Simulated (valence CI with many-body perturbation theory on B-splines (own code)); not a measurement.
The numbers below are computed, except where a source is named.
## Fr LXXX: what each term of the Hamiltonian does

Method: configuration interaction combined with many-body perturbation theory (CI+MBPT): six valence electrons over a frozen Dirac-Fock core [He], a basis of 9 s, 9 p, 8 d, 6 f, 3 g, 1 h functions for each j, with the one-electron correlation potential Σ1, the two-electron term Σ2, the three-electron term Σ3, Breit, model QED; selected CI, second order for the rest, scaled by the run's own slope (own B-spline code, finite nucleus).

No measured spectrum was set against this ion. As an estimate, large intervals hold to a few tenths of a per cent, small ones and those within an open d or f shell to about a per cent. Among the levels kept, up to 1900 cm⁻¹ of a level comes from second order outside the variational space, and about a tenth of that is noise between levels of different J, which matters for small intervals.

Each rung adds one term. CI alone is the Dirac-Coulomb CI over the frozen core; QED comes last and gives the full result, which names the levels. Energies are above (2s^2 2p1/2^2 2p3/2^2) J=2 on the same rung, in Ry.

Levels are named by their leading jj configuration (3d3/2^4 stands for four electrons in 3d with j = 3/2), which in mixed levels can hold well under half, so a name can repeat and another be missing.

| Level | CI alone |
| --- | --- |
| (2s^2 2p1/2^2 2p3/2^2) J=0 | 4.7 |
| (2s^2 2p1/2 2p3/2^3) J=1 | 222.7 |
| (2s^2 2p1/2 2p3/2^3) J=2 | 225.0 |
| (2s 2p1/2^2 2p3/2^3) J=2 | 262.4 |
| (2s 2p1/2^2 2p3/2^3) J=1 | 269.9 |
| (2s^2 2p3/2^4) J=0 | 449.9 |
| (2s 2p1/2 2p3/2^4) J=0 | 486.2 |
| (2s 2p1/2 2p3/2^4) J=1 | 490.0 |
| (2p1/2^2 2p3/2^4) J=0 | 535.3 |
| (2s^2 2p1/2^2 2p3/2 3s) J=2 | 878.4 |
| (2s^2 2p1/2^2 2p3/2 3s) J=1 | 879.2 |
| (2s^2 2p1/2^2 2p3/2 3p1/2) J=1 | 890.0 |
| (2s^2 2p1/2^2 2p3/2 3p1/2) J=2 | 890.3 |
| (2s^2 2p1/2^2 2p3/2 3p3/2) J=3 | 954.5 |
| (2s^2 2p1/2^2 2p3/2 3p3/2) J=1 | 954.4 |
| (2s^2 2p1/2^2 2p3/2 3p3/2) J=2 | 957.0 |

Q: What do these energies become with core correlation, Breit and QED?

A: (2s^2 2p1/2^2 2p3/2^2) J=0 5.7 (+1.07); (2s^2 2p1/2 2p3/2^3) J=1 220.7 (-2.00); (2s^2 2p1/2 2p3/2^3) J=2 222.0 (-2.97); (2s 2p1/2^2 2p3/2^3) J=2 259.6 (-2.85); (2s 2p1/2^2 2p3/2^3) J=1 267.4 (-2.47); (2s^2 2p3/2^4) J=0 445.7 (-4.22); (2s 2p1/2 2p3/2^4) J=0 481.5 (-4.72); (2s 2p1/2 2p3/2^4) J=1 484.6 (-5.38); (2p1/2^2 2p3/2^4) J=0 530.3 (-5.04); (2s^2 2p1/2^2 2p3/2 3s) J=2 877.6 (-0.80); (2s^2 2p1/2^2 2p3/2 3s) J=1 878.4 (-0.74); (2s^2 2p1/2^2 2p3/2 3p1/2) J=1 889.4 (-0.62); (2s^2 2p1/2^2 2p3/2 3p1/2) J=2 889.4 (-0.91); (2s^2 2p1/2^2 2p3/2 3p3/2) J=3 952.8 (-1.68); (2s^2 2p1/2^2 2p3/2 3p3/2) J=1 952.9 (-1.59); (2s^2 2p1/2^2 2p3/2 3p3/2) J=2 955.5 (-1.53).

Q: How does the ionisation energy move along the ladder, and which term matters most?

A: CI alone 23202, + Σ1 23202, + Σ2 23203, + Σ3 23202, + Breit 23177, + QED 23172 eV. The largest step is Breit, -26 eV. NIST lists 23170 ± 140 eV (theoretical).

The run behind this needed 4.7 min (wall time) on one thread of Intel Xeon at 2.3 GHz. The host was shared with other jobs, which can slow a run.
